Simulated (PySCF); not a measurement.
# Dipole moment and polarisability of Cu(py)(CN)

Cu(py)(CN), C₆H₅CuN₂ (singlet state).
Geometry (PBE0-D3(BJ)/def2-SVP, Å), atoms numbered from 1 in this order:
```
atom  x, y, z in Å
Cu1    0.0307   -0.0080   -2.4142
N2     0.0021    0.0009   -0.4862
C3     0.8470    0.7793    0.2065
C4     0.8596    0.8124    1.5951
C5    -0.0373    0.0084    2.2938
C6    -0.9142   -0.7995    1.5743
C7    -0.8623   -0.7739    0.1865
H8     1.5346    1.3947   -0.3786
H9     1.5658    1.4621    2.1146
H10   -0.0526    0.0112    3.3861
H11   -1.6348   -1.4466    2.0772
H12   -1.5328   -1.3927   -0.4146
C13    0.0690   -0.0328   -4.2666
N14    0.1058   -0.0594   -5.4307
```

Level: CAM-B3LYP/def2-SVPD (PySCF), static field, nuclei fixed, core orbitals frozen in the response. The polarisability tensor in these axes (au):

```
x    80.65  16.88  -1.14
y    16.88  77.39   0.77
z    -1.14   0.77 138.36
```

**Question.** Give the principal values, the mean and the anisotropy Δα = √{½[(α1 − α2)² + (α2 − α3)² + (α1 − α3)²]}.

**Answer.** Principal values 62.05, 95.97 and 138.38 au; mean 98.80 au = 14.64 Å³ = 16.29 × 10⁻⁴⁰ C²·m²/J; Δα = 66.25 au (67 % of the mean).

**Question.** What is the dipole moment, and where does it point?

**Answer.** (-0.26, 0.14, 13.16) D, 13.16 D in size, pointing from the negative to the positive side. Measured along this direction, the outermost atoms are N14 at the negative end and H10 at the positive end.

**Question.** Give the principal axes and the span of the nuclei along them.

**Answer.** Largest value along (-0.02, 0.01, 1.00), where the nuclei span 8.82 Å; middle along (0.74, 0.67, 0.01), 4.32 Å; least along (-0.67, 0.74, -0.02), 0.04 Å. The response follows the extents in order.

**Question.** Refractivity n − 1 of an ideal gas of it at 400 K and 1 atm, from the electronic α?

**Answer.** N = p/kT = 1.8347 × 10¹⁹ cm⁻³, so n − 1 = 2π × N × 14.64 × 10⁻²⁴ cm³ = 1688 × 10⁻⁶ at long wavelengths, for an ideal gas.

**Question.** How large is μ²/3kT at 250 K beside α?

**Answer.** In Gaussian units μ²/3kT = 1672.21 Å³ against 14.64 Å³, a ratio of 114.22; the Debye molar polarisation (4π/3)N_A(α + μ²/3kT) is 4255.2 cm³/mol, leaving out the vibrational part.

**Question.** Molar refractivity from α?

**Answer.** Lorentz–Lorenz: R = (4π/3)N_A α = 2.5225 cm³/(mol·Å³) × 14.64 Å³ = 36.9 cm³/mol, in the limit of long wavelengths.

Geometry: PBE0-D3(BJ)/def2-SVP; no solvent, vibrations or thermal averaging.

Cost: the TDDFT CAM-B3LYP/def2-SVPD run behind this (14 atoms in its input) took 4.1 min of wall time on one thread of Intel Xeon at 2.5 GHz, with a peak memory of 1.3 GiB. The host was shared with other jobs.
